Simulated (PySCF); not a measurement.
## How the electrostatic solvation energy scales with the dielectric constant

System: In, charge +1, singlet (core potentials on In). Level: M062X/def2-SVP (PySCF). Sums are taken with unrounded values, so a last digit can differ.

IEF-PCM at a fixed geometry gives E(solvent) - E(gas) = -71.43 kcal/mol in acetonitrile (ε = 35.688). Other solvents: methanol (ε = 32.613), 2-propanol (ε = 19.264), toluene (ε = 2.3741).

Estimate the other solvents by scaling with f(ε) = 1 - 1/ε (Born, for a charge).

f = 0.9720 for acetonitrile; each estimate is -71.43 × f(ε)/0.9720.
| solvent | f(ε) | estimate (kcal/mol) | IEF-PCM run (kcal/mol) |
|---|---|---|---|
| methanol | 0.9693 | -71.23 | -71.23 |
| 2-propanol | 0.9481 | -69.67 | -69.67 |
| toluene | 0.5788 | -42.53 | -42.52 |
A sphere with this energy has the Born radius q²f/(2|ΔE|) = 2.26 Å. Cavity and dispersion terms are in neither column.
